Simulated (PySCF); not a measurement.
Geometry:
```csv
atom,x (Å),y (Å),z (Å)
Al1,0.618,0.874,-1.619
Se2,0.515,0.610,0.880
C3,0.893,-1.292,0.754
C4,-1.426,0.510,0.906
H5,0.309,-1.700,-0.080
H6,0.651,-1.778,1.707
H7,1.966,-1.383,0.539
H8,-1.747,-0.082,0.039
H9,-1.757,0.069,1.854
H10,-1.797,1.539,0.816
F11,2.222,0.547,-1.926
F12,0.035,2.411,-1.885
F13,-0.451,-0.377,-1.963
```

Geometry: PBE0-D3(BJ)/def2-SVP; GIAO shifts from PySCF, gas phase, non-relativistic, averaged over equivalent atoms.

At PBE0/pcSseg-1 (pcSseg-2 on Al) (199 basis functions, 38 s wall time on 1 thread of an Arm Neoverse V1, shared host):
```tsv
atoms	δ (ppm)
Al1	70.3
Se2	-69.2
C3/C4	17.7
H5/H6/H7/H8/H9/H10	2.32
F11/F12/F13	-186.9
```

δ = σ(ref) − σ, references computed at the same level: ²⁷Al (576.18 ppm) vs [Al(H2O)6]3+; ⁷⁷Se (1769.71 ppm) vs Me2Se; ¹³C (184.41 ppm), ¹H (31.27 ppm) against TMS; CFCl3 for ¹⁹F (177.25 ppm).

Predict the values at B3LYP/pcSseg-1 (pcSseg-2 on Al) on the same geometry.

## Answers


| atoms | δ at B3LYP/pcSseg-1 (pcSseg-2 on Al) | change |
| --- | --- | --- |
| Al1 | 71.1 | +0.8 |
| Se2 | -87.5 | -18.3 |
| C3/C4 | 19.0 | +1.3 |
| H5/H6/H7/H8/H9/H10 | 2.32 | +0.00 |
| F11/F12/F13 | -189.4 | -2.5 |

Chemical shifts δ = σref − σ; ²⁷Al (σref 571.15) vs [Al(H2O)6]3+; ⁷⁷Se (σref 1680.17) vs Me2Se; ¹³C (σref 179.24), ¹H (σref 31.38) vs TMS; ¹⁹F (σref 171.94) vs CFCl3, all at this level.

The largest change is at Se2 (selenium bonded to 2 C, Al). Cost: 199 basis functions, 27 s wall time on 1 thread of an Arm Neoverse V1, shared host.

Relativistic effects, spin–orbit coupling among them, are left out; they matter for Se and for the light atoms bonded to it. The averaged F atoms aren't alike in the static structure (σ from 357 to 377 ppm); the average presumes fast exchange among these sites. Unscaled 19F shifts against computed CFCl3 carry errors that often reach 10 to 50 ppm.
